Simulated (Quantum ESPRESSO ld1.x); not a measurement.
Fr66+, configuration [Ar] 3d3. Method: non-relativistic Kohn-Sham, LDA (Slater exchange, VWN5 correlation), spin-unpolarised, spherical densities, point nucleus; relativity is left out, which matters for an element this heavy; computed with ld1.x of Quantum ESPRESSO 7.5.

Normalised radial functions P(r) = r R(r), r in bohr:

| r | 2p | 3s |
|---|---|---|
| 0.0008202 | 0.0086 | 0.2105 |
| 0.001043 | 0.0137 | 0.2624 |
| 0.001315 | 0.0215 | 0.3229 |
| 0.001672 | 0.0343 | 0.3975 |
| 0.002125 | 0.0543 | 0.4848 |
| 0.00268 | 0.0843 | 0.5807 |
| 0.003407 | 0.1320 | 0.6893 |
| 0.004297 | 0.2020 | 0.7977 |
| 0.005462 | 0.3103 | 0.9025 |
| 0.006888 | 0.4641 | 0.9803 |
| 0.008757 | 0.6921 | 1.0109 |
| 0.01104 | 0.9978 | 0.9603 |
| 0.01404 | 1.4185 | 0.7868 |
| 0.01785 | 1.9489 | 0.4562 |
| 0.02251 | 2.5436 | -0.0221 |
| 0.02861 | 3.1772 | -0.6389 |
| 0.03608 | 3.6939 | -1.2351 |
| 0.04587 | 3.9712 | -1.6370 |
| 0.05785 | 3.8499 | -1.5667 |
| 0.07354 | 3.2702 | -0.8370 |
| 0.09274 | 2.3832 | 0.4258 |
| 0.1179 | 1.3981 | 1.8538 |
| 0.1499 | 0.6303 | 2.7237 |
| 0.189 | 0.2129 | 2.6226 |
| 0.2403 | 0.0460 | 1.7556 |
| 0.303 | 0.0063 | 0.8184 |
| 0.3852 | 0.0004 | 0.2356 |
| 0.4858 | 0.0000 | 0.0414 |
| 0.6176 | 0.0000 | 0.0034 |
| 0.7789 | 0.0000 | 0.0001 |
| 0.9901 | 0.0000 | 0.0000 |

2p: eigenvalue -19613.6 eV, 0 radial nodes, <r> = 0.0611 bohr, 90 % of the charge inside 0.0983 bohr. 3s: eigenvalue -7979.3 eV, 2 radial nodes at r = 0.0223, 0.0864 bohr, <r> = 0.172 bohr, 90 % of the charge inside 0.249 bohr.

The calculation behind this took 0.81 s of wall time on one thread (processor not recorded).
